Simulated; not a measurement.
Fm95+, 5 electrons, occupied as [He] 2s2 2p1. Calculated with a radial shooting solver on a logarithmic mesh with Libxc functionals: Dirac Kohn-Sham, PBE, spin-unpolarised, spherical densities, point nucleus; open shells are shared between the two j in proportion to 2j + 1.

Unscreened Slater integrals over Kohn-Sham orbitals (eV). Large and small components are both included. Empty in this configuration: 3s1/2.

integral          value
F0(2p3/2,2p3/2)  508.94
F2(2p3/2,2p3/2)  242.15
F0(2p3/2,2p1/2)  566.72
G2(2p3/2,2p1/2)  223.32
F0(2p3/2,2s1/2)  508.74
G1(2p3/2,2s1/2)  287.11
F0(2p3/2,1s1/2)  694.41
G1(2p3/2,1s1/2)  108.32
F0(2p3/2,3s1/2)  273.26
G1(2p3/2,3s1/2)  29.405
F0(2p1/2,2p1/2)  659.91
F0(2p1/2,2s1/2)  570.86
G1(2p1/2,2s1/2)  269.14
F0(2p1/2,1s1/2)  935.94
G1(2p1/2,1s1/2)  140.48
F0(2p1/2,3s1/2)  287.88
G1(2p1/2,3s1/2)  30.065
F0(2s1/2,2s1/2)  519.47
F0(2s1/2,1s1/2)  774.51
G0(2s1/2,1s1/2)  112.37
F0(2s1/2,3s1/2)  276.12
G0(2s1/2,3s1/2)  30.065
F0(1s1/2,1s1/2)  2208.9
F0(1s1/2,3s1/2)  341.52
G0(1s1/2,3s1/2)  27.955
F0(3s1/2,3s1/2)  211.53

Time and hardware: the calculation behind this took 0.05 s on one thread (processor not recorded).
